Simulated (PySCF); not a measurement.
Heteroatom series: thiophene-heterole dimer. Gas-phase values, no solvent. One relaxed conformer stands for each flexible species; it need not be the lowest. Strings in code marks are SMILES.

Level of theory: PBE-D3(BJ)/def2-TZVP // PBE0-D3(BJ)/def2-SVP (PySCF). All candidates: neutral, multiplicity 1. Excitations are Tamm–Dancoff values on a coarser integration grid. The basis has no diffuse functions, so Rydberg states are missing or too high.

| Item | Value |
|---|---|
| HOMO–LUMO gap | 1.72 eV |
| HOMO | -4.94 eV |
| S1 excitation (TDA) | 2.28 eV |

Question: Identify which member has these values.
A) `C1=[CH][GaH][C](c2cccs2)=C1` (Ga–C–C–S torsion 180°)
B) `B1C=CC=C1c1cccs1` (C–C–C–S torsion 0°)
C) `CB1C=CC=C1c1cccs1` (C–C–C–S torsion 5°)
D) `C1=[CH][SnH2][C](c2cccs2)=C1` (Sn–C–C–S torsion 0°)

Answer: A, `C1=[CH][GaH][C](c2cccs2)=C1` (Ga–C–C–S torsion 180°). The others give `B1C=CC=C1c1cccs1` (C–C–C–S torsion 0°): 1.12 eV, -4.96 eV, 1.77 eV; `CB1C=CC=C1c1cccs1` (C–C–C–S torsion 5°): 1.29 eV, -4.84 eV, 1.95 eV; `C1=[CH][SnH2][C](c2cccs2)=C1` (Sn–C–C–S torsion 0°): 2.39 eV, -5.02 eV, 3.50 eV
